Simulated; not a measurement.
Consider the ligand exchange at a B–C bond: `CC(Cl)B(F)F` + `C=N` → `C=NB(F)F` + `CCCl`.

Program: an electronic-structure code. Geometries: PBE0-D4/def2-TZVP. ΔE: electronic, gas phase. CBS: MP2 limit from def2 TZ/QZ plus the TZ coupled-cluster correction, frozen cores. This one scheme is used for every species. Functionals use def2-TZVPP. B3LYP here is the variant with VWN-RPA as its local correlation; programs differ in this. Each species was taken in one conformer, which may not be the lowest.

(1) Is it downhill or uphill in electronic energy at CCSD(T)/CBS, and by how much? (Estimate.)

(2) What do these levels give: revPBE-D4, BLYP-D4, ωB97M-V, PBE, B3LYP, CCSD/def2-SVP? (Best estimate.)

Largest T1 diagnostic among the species: 0.013.

## Answers

(1) The program gave: Downhill: ΔE = -63.8 kJ/mol.

(2) Computed: revPBE-D4 -66.7, BLYP-D4 -71.9, ωB97M-V -66.0, PBE -71.2, B3LYP -77.3, CCSD/def2-SVP -67.6 kJ/mol.

The D4 term adds +4.2 kJ/mol with B3LYP and +2.3 kJ/mol with PBE0; it sums over pairs of atoms, weighted by their polarisabilities, and B3LYP, whose exchange is more repulsive, gets the larger term. Leaving LDA and LC-ωPBE aside and taking each functional with its dispersion term where it has one, the values, not all of them listed here, spread over 8.2 kJ/mol, from BHLYP-D4 to ωB97M-V.

Wall-clock times of runs on species here (5 to 10 atoms): revPBE-D4/def2-TZVPP single point (4 runs), 1.1 to 2.2 s each; PBE0-D4/def2-TZVP vibrational analysis (4 runs), 11 s to 2.7 min each. They ran on 2 to 4 threads of Arm Neoverse V1 or Arm Neoverse V2 (where recorded). Some hosts were shared, so the times are rough. The program was a development build.
